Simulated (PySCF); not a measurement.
## Finite-field polarisability of B⁻ (boron, charge -1)

[He] 2s2 2p2, high-spin 3P determinant. Calculation: PySCF 2.14, in aug-cc-pwCVTZ (7s6p4d2f, 59 functions); no relativity, point nucleus. Frozen: 1s2. Energy changes in a uniform field (μhartree):

```tsv
axis	F (au)	HF	MP2	CCSD	CCSD(T)
x	0.002	-103.521	-109.748	-111.447	-114.131
x	0.004	-414.133	-439.041	-445.793	-456.515
y	0.0012	-98.008	-95.101	-108.402	-110.935
y	0.0024	-397.102	-378.838	-435.665	-445.022
```

By symmetry the remaining axis equals y.

Derive α along x at CCSD(T) from the two fields.

With ΔE = −αF²/2 − γF⁴/24, α = −(16 ΔE(F) − ΔE(2F))/(6F²) = 57.07 bohr³.

And the mean polarisability at each level?

The components xx, yy, zz at CCSD(T) are 57.07, 153.9, 153.9, the third axis being equal by symmetry to one of the two computed. Means: HF 107.6, MP2 106.5, CCSD 118.8, CCSD(T) 121.6 bohr³.

The polarisability of an anion needs two sets of diffuse s and p functions; this basis lacks them, so these values show the method and not the converged property.
